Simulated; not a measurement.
The uranium ion U3+, 89 electrons, occupied as [Rn] 5f3.

All-electron calculation, Dirac Kohn-Sham, LDA (Slater exchange, Perdew-Wang correlation), spin-unpolarised, spherical densities, point nucleus; open shells fill j = l - 1/2 first. Program: a radial shooting solver on a logarithmic mesh with Libxc functionals.

Energy parts (eV):
part                       energy
total                  -763753.98
kinetic                 937069.81
electron-nucleus      -1971156.21
Hartree                 282954.53
exchange-correlation    -12622.11

Orbitals (lengths in bohr, moments of r in powers of bohr; <r^-3> diverges for s and p1/2):
| orbital | occ. | eigenvalue (eV) | <r^-3> | small-component weight |
|---|---|---|---|---|
| 1s1/2 | 2 | -115772.1 | - | 1.28e-01 |
| 2s1/2 | 2 | -21640.42 | - | 3.00e-02 |
| 2p1/2 | 2 | -20868.28 | - | 3.02e-02 |
| 2p3/2 | 4 | -17042.39 | 35310 | 2.55e-02 |
| 3s1/2 | 2 | -5478.550 | - | 1.03e-02 |
| 3p1/2 | 2 | -5127.899 | - | 1.03e-02 |
| 3p3/2 | 4 | -4246.469 | 8753 | 8.89e-03 |
| 3d3/2 | 4 | -3691.209 | 1559 | 8.78e-03 |
| 3d5/2 | 6 | -3512.351 | 1199 | 8.44e-03 |
| 4s1/2 | 2 | -1411.491 | - | 3.74e-03 |
| 4p1/2 | 2 | -1253.753 | - | 3.64e-03 |
| 4p3/2 | 4 | -1023.699 | 2308 | 3.10e-03 |
| 4d3/2 | 4 | -772.4710 | 385.6 | 2.90e-03 |
| 4d5/2 | 6 | -730.1798 | 288.7 | 2.77e-03 |
| 4f5/2 | 6 | -399.7153 | 71.17 | 2.43e-03 |
| 4f7/2 | 8 | -388.6974 | 66.61 | 2.38e-03 |
| 5s1/2 | 2 | -331.2174 | - | 1.21e-03 |
| 5p1/2 | 2 | -269.9338 | - | 1.11e-03 |
| 5p3/2 | 4 | -215.2041 | 546.6 | 9.27e-04 |
| 5d3/2 | 4 | -125.7175 | 75.13 | 7.33e-04 |
| 5d5/2 | 6 | -117.6257 | 55.41 | 6.93e-04 |
| 5f5/2 | 3 | -26.0852 | 5.973 | 3.07e-04 |
| 5f7/2 | 0 | -25.2122 | 5.447 | 2.94e-04 |
| 6s1/2 | 2 | -70.3156 | - | 2.95e-04 |
| 6p1/2 | 2 | -52.4821 | - | 2.37e-04 |
| 6p3/2 | 4 | -43.2556 | 89.48 | 1.86e-04 |

The highest occupied level is 5f5/2 at -26.085 eV. Summed over all electrons, <r^2> = 51.96 bohr^2, which gives a Langevin (diamagnetic) susceptibility term of -41.2 x 10^-6 cm^3/mol.

The calculation behind this took 0.27 s on one thread (processor not recorded).
